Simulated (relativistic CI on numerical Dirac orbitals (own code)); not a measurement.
# Charge states of plutonium

Calculated at this level of theory: Dirac-Coulomb-Breit CI, KLI orbitals optimised for each configuration, a model potential for QED, valence Slater integrals scaled by 0.9 (own radial code, finite nucleus).

Each species is treated in one configuration, given outside its closed core. Radial values are for the open shell of highest l, unscaled and averaged over j; ζ includes the Breit term. Labels give the leading LS character, summed over repeated terms.

```
  Ion  Configuration  Its lowest level  LS weight (%)   ζ (cm⁻¹)  Next level    E (cm⁻¹)  ⟨r⟩ (bohr)  ⟨r²⟩ (bohr²)
Pu73+            3d3   J = 3/2 (mixed)             43     735900      4F_5/2  1.7429e+06      0.1248       0.01802
Pu74+            3d2              3F_2             70     746300        3P_0      254990      0.1241       0.01781
Pu75+             3d            2D_3/2            100     756900      2D_5/2  1.8965e+06      0.1234       0.01761
Pu76+        3s2.3p6              1S_0            100                                                             
Pu77+        3s2.3p5           2P°_3/2            100  6.133e+06     2P°_1/2  9.2026e+06      0.1354        0.0214
Pu78+        3s2.3p4                 ?              ?          ?           ?           ?           ?             ?
Pu79+        3s2.3p3   J = 3/2 (mixed)             49  6.241e+06     4S°_3/2   9.204e+06      0.1344       0.02107
Pu80+        3s2.3p2              3P_0             68  6.295e+06        3P_1   9.302e+06      0.1338        0.0209
Pu81+         3s2.3p           2P°_1/2            100  6.349e+06     2P°_3/2  9.5265e+06      0.1333       0.02074
Pu82+            3s2              1S_0            100                                                             
Pu83+             3s            2S_1/2            100                                         0.1318          0.02
Pu84+        2s2.2p6              1S_0            100                                                             
Pu85+        2s2.2p5           2P°_3/2            100  2.343e+07     2P°_1/2  3.5143e+07     0.04992      0.003085
Pu86+        2s2.2p4              3P_2             67  2.369e+07        1S_0      671590     0.04966      0.003052
Pu87+        2s2.2p3   J = 3/2 (mixed)             50  2.396e+07     4S°_3/2   3.546e+07     0.04941      0.003019
Pu88+        2s2.2p2              3P_0             67  2.422e+07        3P_1  3.5842e+07     0.04916      0.002988
Pu89+         2s2.2p           2P°_1/2            100   2.45e+07     2P°_3/2  3.6742e+07     0.04892      0.002957
Pu90+            2s2              1S_0            100                                                             
Pu91+             2s            2S_1/2            100                                        0.05256      0.003333
Pu92+            1s2              1S_0            100
```

Q: Fill in the row of Pu78+.

A: Its lowest level 3P_2; LS weight (%) 67; ζ (cm⁻¹) 6.187e+06; Next level 1S_0; E (cm⁻¹) 210850; ⟨r⟩ (bohr) 0.1349; ⟨r²⟩ (bohr²) 0.02123.

Run times: 20 timed runs behind this took 0.05 to 0.08 s of wall time each (median 0.06 s), on one thread (processor not recorded).
